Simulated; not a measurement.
Polarisabilities and homonuclear dispersion coefficients (atomic units). Method: scalar-relativistic Kohn-Sham, LB94 model potential, spin-polarised, spherical densities, finite nucleus; open shells are filled with parallel spins first (spin-orbit coupling, left out, can overturn this in heavy ions); Fermi nuclear charge, rms radius of each element as measured or else 0.836 A^(1/3) + 0.57 fm; computed with a radial shooting solver on a logarithmic mesh with Libxc functionals. Response by self-consistent Sternheimer equations with the Hartree and adiabatic LDA kernel, the relativistic mass of each level held fixed and spin-orbit coupling left out. For heavy and open-shell atoms this level of theory can miss by tens of per cent. "Uncoupled" leaves out the induced potential. Quadrupole and octupole values are given only where no p, d or f shell is open.

| species | configuration | alpha1 (bohr^3) | alpha1, uncoupled | alpha2 (bohr^5) | alpha3 (bohr^7) | C6 | C8 | recommended alpha1 |
|---|---|---|---|---|---|---|---|---|
| Lu | [Xe] 4f14 5d1 6s2 | 87.91 | 165.3 | - | - | 1050 | - | 137 +/- 7 |
| Pr | [Xe] 4f3 6s2 | 157.3 | 293.6 | - | - | 2429 | - | 216 +/- 20 |
| Es | [Rn] 5f11 7s2 | 83.33 | 147.8 | - | - | 1052 | - | 118 +/- 20 |
| Ta | [Xe] 4f14 5d3 6s2 | 63.15 | 126.4 | - | - | 738.5 | - | 74 +/- 20 |
| Al | [Ne] 3s2 3p1 | 57.23 | 84.16 | - | - | 480.0 | - | 57.8 +/- 1 |
| Am | [Rn] 5f7 7s2 | 102.9 | 193.9 | - | - | - | - | 131 +/- 25 |
| U | [Rn] 5f3 6d1 7s2 | 114.3 | 217.7 | - | - | - | - | 129 +/- 17 |
| Tl3+ | [Xe] 4f14 5d10 | 5.243 | 8.557 | 20.37 | 73.93 | 30.82 | 438.4 | - |

Recommended values: Schwerdtfeger and Nagle, table of static dipole polarisabilities (2023 update), measured or computed.

Run times: 8 timed runs behind this took 0.55 to 5.8 s of wall time each (median 2.3 s), on one thread (processor not recorded).
